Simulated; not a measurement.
Rh, 45 electrons, occupied as [Kr] 4d6.5 5s1 5p1.5 (fractional occupations, a model configuration).

All-electron calculation, scalar-relativistic Kohn-Sham, LDA (Slater exchange, Perdew-Wang correlation), spin-unpolarised, spherical densities, finite nucleus; Fermi nuclear charge, rms radius 4.4945 fm. Program: a radial shooting solver on a logarithmic mesh with Libxc functionals.

Energy parts (Ry):
part                        energy
total                  -9558.01869
kinetic                 9895.78467
electron-nucleus      -23055.31894
Hartree                 3868.41036
exchange-correlation    -266.89478

Orbitals (lengths in bohr, moments of r in powers of bohr; r(90%) holds 90 % of the orbital's charge):
orbital  occ.  eigenvalue (Ry)  r(90%)      <r^4>
1s          2        -1691.656  0.0586  5.385e-06
2s          2        -245.8431   0.219  0.0009727
2p          6        -220.5472   0.202  0.0006957
3s          2        -44.39080   0.577    0.04730
3p          6        -36.07425   0.590    0.05106
3d         10        -22.73245   0.589    0.05110
4s          2         -6.63995    1.42      1.747
4p          6         -4.26939    1.58      2.727
4d        6.5         -0.91939    2.32      13.32
5s          1         -0.55312    4.34      151.9
5p        1.5         -0.20452    6.13      607.8

The highest occupied level is 5p at -2.783 eV. Summed over all electrons, <r^2> = 67.50 bohr^2, which gives a Langevin (diamagnetic) susceptibility term of -53.5 x 10^-6 cm^3/mol. The electron density at the nucleus is 1.233e+05 e/bohr^3 (large components only). The density falls to 0.001 e/bohr^3 at r = 4.95 bohr.

Run on one thread of a shared host, so times are rough (Intel(R) Xeon(R) Platinum 8375C CPU @ 2.90GHz): 0.12 s of CPU time, 0.12 s wall, 14 iterations on 2437 mesh points.
